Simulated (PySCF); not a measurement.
PySCF input for C4H6F2, SMILES [C@H](/C=C\F)(C)F, PBE/def2-TZVP. The structure is a stationary point at r2SCAN-D4/def2-SVP. The structure was generated by enumeration; whether it is a known compound was not checked. Other conformers were not sampled.

```python
import numpy as np
from pyscf import gto, scf, dft, lo
from pyscf.data import radii
from pyscf.prop.polarizability import rks as pol

mol = gto.M(
    atom='''
    C    -1.73607999   -0.62970877   -0.18857827
    C    -0.71914810    0.38666085   -0.67652246
    F    -0.62427991    1.39423461    0.28085434
    C     0.63967584   -0.20678026   -0.92990718
    C     1.50459578   -0.53869449    0.03038624
    F     1.22948658   -0.38900121    1.32862961
    H    -1.38283484   -1.08238885    0.74989618
    H    -2.70342964   -0.13794389   -0.00537277
    H    -1.87901553   -1.42788240   -0.93259052
    H    -1.07913293    0.86363332   -1.60708337
    H     0.95928433   -0.37814821   -1.96188820
    H     2.50400758   -0.95323437   -0.14058677
    ''',
    basis='def2-TZVP',
    charge=0,
    spin=0,
    max_memory=1600,
    verbose=4,
)
mf = dft.RKS(mol, xc='pbe').density_fit(auxbasis='def2-universal-jkfit')
mf.grids.level = 3
mf.conv_tol = 1e-10
mf.max_cycle = 100
mf.kernel()
mf.analyze()

# [left out here: the lines that compute and print the populations, bond orders and multipoles]
```

Program output:

```
PySCF version 2.14.0

[INPUT] verbose = 4
[INPUT] num. atoms = 12
[INPUT] num. electrons = 48
[INPUT] charge = 0
[INPUT] spin (= nelec alpha-beta = 2S) = 0
[INPUT] symmetry False subgroup None
[INPUT] Mole.unit = angstrom
[INPUT] Symbol           X                Y                Z      unit          X                Y                Z       unit  Magmom
[INPUT]  1 C     -1.736079990000  -0.629708770000  -0.188578270000 AA   -3.280715711438  -1.189977113537  -0.356361283344 Bohr   0.0
[INPUT]  2 C     -0.719148100000   0.386660850000  -0.676522460000 AA   -1.358992952001   0.730683109592  -1.278442166517 Bohr   0.0
[INPUT]  3 F     -0.624279910000   1.394234610000   0.280854340000 AA   -1.179718054968   2.634721566290   0.530737783495 Bohr   0.0
[INPUT]  4 C      0.639675840000  -0.206780260000  -0.929907180000 AA    1.208812146101  -0.390758059366  -1.757269891467 Bohr   0.0
[INPUT]  5 C      1.504595780000  -0.538694490000   0.030386240000 AA    2.843273952376  -1.017985050912   0.057421671555 Bohr   0.0
[INPUT]  6 F      1.229486580000  -0.389001210000   1.328629610000 AA    2.323392910028  -0.735105749024   2.510746083888 Bohr   0.0
[INPUT]  7 H     -1.382834840000  -1.082388850000   0.749896180000 AA   -2.613179123107  -2.045418486783   1.417098402058 Bohr   0.0
[INPUT]  8 H     -2.703429640000  -0.137943890000  -0.005372770000 AA   -5.108741616632  -0.260676172657  -0.010153063830 Bohr   0.0
[INPUT]  9 H     -1.879015530000  -1.427882400000  -0.932590520000 AA   -3.550824735504  -2.698306674087  -1.762340669166 Bohr   0.0
[INPUT] 10 H     -1.079132930000   0.863633320000  -1.607083370000 AA   -2.039265689699   1.632030446849  -3.036947428643 Bohr   0.0
[INPUT] 11 H      0.959284330000  -0.378148210000  -1.961888200000 AA    1.812784659287  -0.714596551395  -3.707431385016 Bohr   0.0
[INPUT] 12 H      2.504007580000  -0.953234370000  -0.140586770000 AA    4.731888540035  -1.801351891822  -0.265670492037 Bohr   0.0

nuclear repulsion = 243.069513825807
number of shells = 90
number of NR pGTOs = 324
number of NR cGTOs = 222
basis = def2-TZVP
ecp = {}


[settings echo left out]
init E= -355.848991037388
  HOMO = -0.291531143957016  LUMO = -0.0840035419772676  gap/eV = 5.64711
cycle= 1 E= -355.338554792636  delta_E= 0.51  |g|= 0.72  |ddm|= 2.64
  HOMO = -0.166057748914208  LUMO = -0.0003720254349453  gap/eV = 4.50854
cycle= 2 E= -355.139154929443  delta_E= 0.199  |g|= 1.29  |ddm|= 2.19
  HOMO = -0.220136534608262  LUMO = -0.0284531852172805  gap/eV = 5.21597
cycle= 3 E= -355.429220103455  delta_E= -0.29  |g|= 0.171  |ddm|= 1.59
  HOMO = -0.236702575450735  LUMO = -0.0441832158548259  gap/eV = 5.23872
cycle= 4 E= -355.434771981544  delta_E= -0.00555  |g|= 0.0681  |ddm|= 0.183
  HOMO = -0.233690326764808  LUMO = -0.0412924039239115  gap/eV = 5.23541
cycle= 5 E= -355.435629133596  delta_E= -0.000857  |g|= 0.0319  |ddm|= 0.0772
  HOMO = -0.232475818472608  LUMO = -0.0402804906288168  gap/eV = 5.22990
cycle= 6 E= -355.435844643375  delta_E= -0.000216  |g|= 0.0105  |ddm|= 0.0331
  HOMO = -0.232544957611601  LUMO = -0.0403059589595038  gap/eV = 5.23109
cycle= 7 E= -355.435870805725  delta_E= -2.62e-05  |g|= 0.00157  |ddm|= 0.00885
  HOMO = -0.232699029138917  LUMO = -0.0404562253859524  gap/eV = 5.23119
cycle= 8 E= -355.43587131739  delta_E= -5.12e-07  |g|= 0.000539  |ddm|= 0.00153
  HOMO = -0.232671506303728  LUMO = -0.0404280556809695  gap/eV = 5.23121
cycle= 9 E= -355.435871373804  delta_E= -5.64e-08  |g|= 0.000207  |ddm|= 0.00046
  HOMO = -0.232665119130026  LUMO = -0.0404239936963684  gap/eV = 5.23115
cycle= 10 E= -355.435871379918  delta_E= -6.11e-09  |g|= 7.28e-05  |ddm|= 0.000215
  HOMO = -0.232669533873491  LUMO = -0.0404265604410696  gap/eV = 5.23120
cycle= 11 E= -355.435871380707  delta_E= -7.89e-10  |g|= 3.06e-05  |ddm|= 0.00011
  HOMO = -0.232667500618309  LUMO = -0.0404252781250065  gap/eV = 5.23118
cycle= 12 E= -355.435871380882  delta_E= -1.75e-10  |g|= 2.54e-06  |ddm|= 3.35e-05
  HOMO = -0.232667569425047  LUMO = -0.0404253240231967  gap/eV = 5.23118
cycle= 13 E= -355.435871380883  delta_E= -9.09e-13  |g|= 1.23e-06  |ddm|= 3.18e-06
  HOMO = -0.232667738816026  LUMO = -0.0404254932648094  gap/eV = 5.23118
Extra cycle  E= -355.435871380882  delta_E= 6.82e-13  |g|= 1.88e-06  |ddm|= 3.06e-06
converged SCF energy = -355.435871380882
**** SCF Summaries ****
Total Energy =                        -355.435871380882134
Nuclear Repulsion Energy =             243.069513825807292
One-electron Energy =                 -970.507965021076188
Two-electron Energy =                  372.002579814386820
Two-electron Coulomb Energy =          416.442943485450144
DFT Exchange-Correlation Energy =      -44.440363671063338
HOMO-LUMO gap [eV] =                     5.231177953045791
**** MO energy ****
MO #1   energy= -24.2742372568411  occ= 2
MO #2   energy= -24.232344396381   occ= 2
MO #3   energy= -9.96871534908156  occ= 2
MO #4   energy= -9.96862824142909  occ= 2
MO #5   energy= -9.89436053427479  occ= 2
[...]
pop of  1 C 4f+2          0.00013
pop of  1 C 4f+3          0.00018
pop of  2 F 1s            1.99995
pop of  2 F 2s            1.85661
pop of  2 F 3s            0.00438
pop of  2 F 4s            0.00048
pop of  2 F 5s            0.00003
pop of  2 F 2px           1.95676
pop of  2 F 2py           1.73082
pop of  2 F 2pz           1.74731
pop of  2 F 3px           0.00356
pop of  2 F 3py           0.00206
pop of  2 F 3pz           0.00262
pop of  2 F 4px           0.00011
pop of  2 F 4py           0.00008
pop of  2 F 4pz           0.00010
pop of  2 F 3dxy          0.00058
pop of  2 F 3dyz          0.00249
pop of  2 F 3dz^2         0.00093
pop of  2 F 3dxz          0.00054
pop of  2 F 3dx2-y2       0.00097
pop of  2 F 4dxy          0.00005
pop of  2 F 4dyz          0.00027
pop of  2 F 4dz^2         0.00008
pop of  2 F 4dxz          0.00006
pop of  2 F 4dx2-y2       0.00011
pop of  2 F 4f-3          0.00002
pop of  2 F 4f-2          0.00003
pop of  2 F 4f-1          0.00008
pop of  2 F 4f+0          0.00003
pop of  2 F 4f+1          0.00001
pop of  2 F 4f+2          0.00008
pop of  2 F 4f+3          0.00002
pop of  3 C 1s            1.99985
pop of  3 C 2s            0.99624
pop of  3 C 3s            0.00387
pop of  3 C 4s            0.00052
pop of  3 C 5s            0.00009
pop of  3 C 2px           1.02404
pop of  3 C 2py           1.06173
pop of  3 C 2pz           1.09179
pop of  3 C 3px           0.00475
pop of  3 C 3py           0.00476
pop of  3 C 3pz           0.00479
pop of  3 C 4px           0.00059
pop of  3 C 4py           0.00041
pop of  3 C 4pz           0.00099
pop of  3 C 3dxy          0.00114
pop of  3 C 3dyz          0.00052
pop of  3 C 3dz^2         0.00129
pop of  3 C 3dxz          0.00142
pop of  3 C 3dx2-y2       0.00123
pop of  3 C 4dxy          0.00023
pop of  3 C 4dyz          0.00025
pop of  3 C 4dz^2         0.00050
pop of  3 C 4dxz          0.00031
pop of  3 C 4dx2-y2       0.00024
pop of  3 C 4f-3          0.00052
pop of  3 C 4f-2          0.00031
pop of  3 C 4f-1          0.00018
pop of  3 C 4f+0          0.00047
pop of  3 C 4f+1          0.00063
pop of  3 C 4f+2          0.00034
pop of  3 C 4f+3          0.00037
pop of  4 C 1s            1.99986
pop of  4 C 2s            0.96864
pop of  4 C 3s            0.00655
pop of  4 C 4s            0.00068
pop of  4 C 5s            0.00014
pop of  4 C 2px           1.08472
pop of  4 C 2py           1.02182
pop of  4 C 2pz           0.72436
pop of  4 C 3px           0.00555
pop of  4 C 3py           0.00182
pop of  4 C 3pz           0.01337
pop of  4 C 4px           0.00085
pop of  4 C 4py           0.00041
pop of  4 C 4pz           0.00055
pop of  4 C 3dxy          0.00109
pop of  4 C 3dyz          0.00389
pop of  4 C 3dz^2         0.00128
pop of  4 C 3dxz          0.00413
pop of  4 C 3dx2-y2       0.00113
pop of  4 C 4dxy          0.00017
pop of  4 C 4dyz          0.00006
pop of  4 C 4dz^2         0.00069
pop of  4 C 4dxz          0.00006
pop of  4 C 4dx2-y2       0.00017
pop of  4 C 4f-3          0.00060
pop of  4 C 4f-2          0.00018
pop of  4 C 4f-1          0.00039
pop of  4 C 4f+0          0.00061
pop of  4 C 4f+1          0.00069
pop of  4 C 4f+2          0.00021
pop of  4 C 4f+3          0.00023
pop of  5 F 1s            1.99995
pop of  5 F 2s            1.82685
pop of  5 F 3s            0.00436
pop of  5 F 4s            0.00063
pop of  5 F 5s            0.00002
pop of  5 F 2px           1.92963
pop of  5 F 2py           1.89511
pop of  5 F 2pz           1.55876
pop of  5 F 3px           0.00360
pop of  5 F 3py           0.00225
pop of  5 F 3pz           0.00153
pop of  5 F 4px           0.00012
pop of  5 F 4py           0.00012
pop of  5 F 4pz           0.00008
pop of  5 F 3dxy          0.00010
pop of  5 F 3dyz          0.00145
pop of  5 F 3dz^2         0.00389
pop of  5 F 3dxz          0.00152
pop of  5 F 3dx2-y2       0.00009
pop of  5 F 4dxy          0.00001
pop of  5 F 4dyz          0.00011
pop of  5 F 4dz^2         0.00046
pop of  5 F 4dxz          0.00015
pop of  5 F 4dx2-y2       0.00001
pop of  5 F 4f-3          0.00000
pop of  5 F 4f-2          0.00001
pop of  5 F 4f-1          0.00007
pop of  5 F 4f+0          0.00018
pop of  5 F 4f+1          0.00009
pop of  5 F 4f+2          0.00001
pop of  5 F 4f+3          0.00000
pop of  6 H 1s            0.86428
pop of  6 H 2s            0.00431
pop of  6 H 3s            0.00264
pop of  6 H 2px           0.00009
pop of  6 H 2py           0.00013
pop of  6 H 2pz           0.00047
pop of  7 H 1s            0.86825
pop of  7 H 2s            0.00431
pop of  7 H 3s            0.00250
pop of  7 H 2px           0.00047
pop of  7 H 2py           0.00015
pop of  7 H 2pz           0.00006
pop of  8 H 1s            0.86934
pop of  8 H 2s            0.00370
pop of  8 H 3s            0.00237
pop of  8 H 2px           0.00007
pop of  8 H 2py           0.00041
pop of  8 H 2pz           0.00027
pop of  9 H 1s            0.88033
pop of  9 H 2s            0.00468
pop of  9 H 3s            0.00280
pop of  9 H 2px           0.00022
pop of  9 H 2py           0.00054
pop of  9 H 2pz           0.00052
pop of  10 H 1s           0.85369
pop of  10 H 2s           0.00468
pop of  10 H 3s           0.00266
pop of  10 H 2px          0.00020
pop of  10 H 2py          0.00033
pop of  10 H 2pz          0.00060
pop of  11 H 1s           0.86436
pop of  11 H 2s           0.00613
pop of  11 H 3s           0.00320
pop of  11 H 2px          0.00079
pop of  11 H 2py          0.00032
pop of  11 H 2pz          0.00034
 [note: PySCF takes these on meta-Lowdin orbitals]
 ** Mulliken atomic charges  **
charge of    0C =     -0.35550
charge of    1C =      0.19736
charge of    2F =     -0.31121
charge of    3C =     -0.20435
charge of    4C =      0.15507
charge of    5F =     -0.23114
charge of    6H =      0.12807
charge of    7H =      0.12425
charge of    8H =      0.12383
charge of    9H =      0.11091
charge of   10H =      0.13784
charge of   11H =      0.12486
Dipole moment(X, Y, Z, Debye):  0.12200, -1.48338, -2.00372
Mulliken charges [-0.3546  0.16   -0.2014 -0.1687  0.0354 -0.1467  0.1337  0.126   0.1108
  0.0665  0.1283  0.1106] spin [0. 0. 0. 0. 0. 0. 0. 0. 0. 0. 0. 0.]
lowdin charges [-0.2881 -0.3721  0.1218 -0.1916 -0.2904  0.2023  0.1325  0.1284  0.1312
  0.1419  0.1557  0.1284] spin [0. 0. 0. 0. 0. 0. 0. 0. 0. 0. 0. 0.]
meta_lowdin charges [-0.3555  0.1974 -0.3112 -0.2044  0.1551 -0.2311  0.1281  0.1243  0.1238
  0.1109  0.1378  0.1249] spin [0. 0. 0. 0. 0. 0. 0. 0. 0. 0. 0. 0.]
IAO charges [-0.4412  0.1737 -0.3222 -0.2383  0.1418 -0.2414  0.1576  0.1542  0.1523
  0.141   0.168   0.1545] spin [0. 0. 0. 0. 0. 0. 0. 0. 0. 0. 0. 0.]
bond order C1-C2: Mayer 0.992, Wiberg (Lowdin) 1.265
bond order C1-F3: Mayer -0.015, Wiberg (Lowdin) 0.116
bond order C2-F3: Mayer 1.058, Wiberg (Lowdin) 1.606
bond order C1-C4: Mayer 0.001, Wiberg (Lowdin) 0.151
bond order C2-C4: Mayer 0.989, Wiberg (Lowdin) 1.191
bond order F3-C4: Mayer -0.027, Wiberg (Lowdin) 0.107
bond order C2-C5: Mayer 0.033, Wiberg (Lowdin) 0.224
bond order C4-C5: Mayer 1.872, Wiberg (Lowdin) 2.067
bond order C4-F6: Mayer -0.005, Wiberg (Lowdin) 0.190
bond order C5-F6: Mayer 1.118, Wiberg (Lowdin) 1.787
bond order C1-H7: Mayer 0.967, Wiberg (Lowdin) 0.893
bond order C1-H8: Mayer 0.958, Wiberg (Lowdin) 0.896
bond order C1-H9: Mayer 0.949, Wiberg (Lowdin) 0.892
bond order C2-H10: Mayer 0.955, Wiberg (Lowdin) 0.823
bond order C4-H11: Mayer 0.915, Wiberg (Lowdin) 0.814
bond order C5-H11: Mayer 0.024, Wiberg (Lowdin) 0.130
bond order C4-H12: Mayer -0.028, Wiberg (Lowdin) 0.113
bond order C5-H12: Mayer 0.979, Wiberg (Lowdin) 0.872
dipole / D [ 0.122  -1.4834 -2.0037] traceless quadrupole (Buckingham) / D A [[ 4.3992 -1.0309 -0.4091]
 [-1.0309 -4.4991 -0.7998]
 [-0.4091 -0.7998  0.0999]]
ESP charges [-0.6071  0.5108 -0.2543 -0.4374  0.0336 -0.0919  0.1921  0.1551  0.1618
  0.0171  0.179   0.1412]
Isotropic polarizability 51.3669657188
Polarizability anisotropy 13.9644400617
```

The run converged.

Cost: around 2.2 core-minutes (rough).
